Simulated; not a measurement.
Task: Coherent X-ray form factor from a spherical all-electron density. Calculated with a radial shooting solver on a logarithmic mesh with Libxc functionals: non-relativistic Kohn-Sham, TPSS, spin-polarised, spherical densities, point nucleus; meta-GGA in the generalised Kohn-Sham scheme.

| sin(theta)/lambda (1/angstrom) | f0 (electrons) |
|---|---|
| 0.05 | 97.234 |
| 0.1 | 93.372 |
| 0.15 | 88.932 |
| 0.2 | 84.185 |
| 0.25 | 79.299 |
| 0.3 | 74.552 |
| 0.4 | 66.112 |
| 0.5 | 59.146 |
| 0.6 | 53.324 |
| 0.8 | 44.214 |
| 1 | 37.655 |
| 1.25 | 31.552 |
| 1.5 | 26.513 |
| 2 | 18.735 |

The species is in the configuration that NIST lists as its ground one. Which atom or ion scatters so?

Result: Neutral einsteinium, [Rn] 5f11 7s2. Extrapolating in s^2 from the first two rows gives f0(0) = 98.5, near the electron count 99; among species with that count, the fall with angle is slower the higher Z, and the table is that of Z = 99; from so few rows the species is fixed only to a neighbour or two.

Cost: the calculation behind this needed 0.37 s (wall time) on one thread (processor not recorded).
